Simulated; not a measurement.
All-electron atom: Ra80+ in [He] 2s2 2p4.

Calculated with a radial shooting solver on a logarithmic mesh with Libxc functionals: Dirac Kohn-Sham, PBE, spin-unpolarised, spherical densities, finite nucleus; open shells fill j = l - 1/2 first; Fermi nuclear charge, rms radius 5.7211 fm.

Energy parts (eV):
part                      energy
total                 -399573.04
kinetic                513339.07
electron-nucleus      -928393.84
Hartree                 19441.13
exchange-correlation    -3959.40

Orbitals (lengths in bohr, moments of r in powers of bohr):
orbital,occ.,eigenvalue (eV),<r^4>,<r>
1s1/2,2,-112943.3,2.455e-07,0.01454
2s1/2,2,-27300.91,0.00003091,0.05914
2p1/2,2,-26817.73,0.00001750,0.04796
2p3/2,2,-23568.16,0.00003009,0.05712

The highest occupied level is 2p3/2 at -23568 eV. For comparison, the ionisation energy in NIST's Atomic Spectra Database is 23750 eV (theoretical). In exact Kohn-Sham theory the highest level is minus the ionisation energy, but local and semilocal functionals leave it too shallow, through self-interaction and a potential that decays too fast; potentials with the right tail come closer. Summed over all electrons, <r^2> = 0.02268 bohr^2, which gives a Langevin (diamagnetic) susceptibility term of -0.018 x 10^-6 cm^3/mol. The density falls to 0.001 e/bohr^3 at r = 0.26 bohr. The electron density at the nucleus is 4.267e+06 e/bohr^3.

Beside tabulated values, note that spin-unpolarised runs miss the spin-polarisation part of the exchange energy of open shells.

The run behind this needed 0.06 s of wall time on one thread (processor not recorded).
